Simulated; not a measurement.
Reactions of `[SiH3][N]([SiH3])[GeH2][N]([SiH3])[SiH3]`.

Calculated with an electronic-structure code (gas phase, PBE0-D4/def2-TZVP geometries, no zero-point term in ΔE). CCSD(T)/CBS adds triple-zeta CCSD(T) − MP2 to the extrapolated MP2 energy (def2 sets, frozen cores). This one scheme is used for every species, atoms too. For atomizations the MP2-based limit and the directly extrapolated one differ by several kJ/mol either way, and by 10 to 25 for some Ge, Se and Sn compounds, so smaller differences from it don't rank the levels. Functionals use def2-TZVPP. Open shells (•) are unrestricted, without spin–orbit coupling. Spin–orbit coupling would lower the free atoms: a little for Si; clearly for Ge. For Ge outer-core shells are correlated without core-valence functions, so the limit isn't a true one: a few kJ/mol of doubt a bond, and 10 to 20 or more in all where bonds break to atoms. Scalar relativity is left out up to krypton. Each species was taken in one conformer, which may not be the lowest.

| reaction | CCSD(T)/CBS(def2) (kJ/mol) |
| --- | --- |
| `[SiH3][N]([SiH3])[GeH2][N]([SiH3])[SiH3]` + `[F][ZnH]` → `[SiH3][N]([SiH3])[GeH3]` + `[F][Zn][N]([SiH3])[SiH3]` | ? |
| `[SiH3][N]([SiH3])[GeH2][N]([SiH3])[SiH3]` → `[SiH3][N]([SiH3])[GeH]` + `[SiH3]N[SiH3]` | 130 |
| `[SiH3][N]([SiH3])[GeH2][N]([SiH3])[SiH3]` → Ge• + 14 H• + 2 N• + 4 Si• | ? |
| `[SiH3][N]([SiH3])[GeH2][N]([SiH3])[SiH3]` + H₂ → `[SiH3][N]([SiH3])[GeH3]` + `[SiH3]N[SiH3]` | 20 |
| `[SiH3][N]([SiH3])[GeH2][N]([SiH3])[SiH3]` + `F[SiH]` → `[SiH3][N]([SiH3])[GeH3]` + `F[Si]N([SiH3])[SiH3]` | -106 |
| `[SiH3][N]([SiH3])[GeH2][N]([SiH3])[SiH3]` + `FBN([SiH3])[SiH3]` → `[SiH3][N]([SiH3])[GeH]([N]([SiH3])[SiH3])[N]([SiH3])[SiH3]` + `BF` | 72 |

Problem. Fill in the missing values. (Best estimate.)

Solution. Computed: `[SiH3][N]([SiH3])[GeH2][N]([SiH3])[SiH3]` + `[F][ZnH]` → `[SiH3][N]([SiH3])[GeH3]` + `[F][Zn][N]([SiH3])[SiH3]`: +10.4 kJ/mol; `[SiH3][N]([SiH3])[GeH2][N]([SiH3])[SiH3]` → Ge• + 14 H• + 2 N• + 4 Si•: +6566.7 kJ/mol.

Largest T1 diagnostic: 0.018, for `[F][ZnH]`.

Wall-clock times of runs on species here (2 to 29 atoms): PBE0-D4/def2-TZVPP single point (12 runs), 0.05 to 16 s each on 2 to 11 threads, plus one NVIDIA H100 GPU for 2 of the runs; PBE0-D4/def2-TZVP vibrational analysis (10 runs), 0.15 s to 4 min each on 2 to 4 threads. They ran on various AMD EPYC, Arm Neoverse and Intel Xeon processors (where recorded). Some hosts and some GPUs were shared, and the program was a development build.
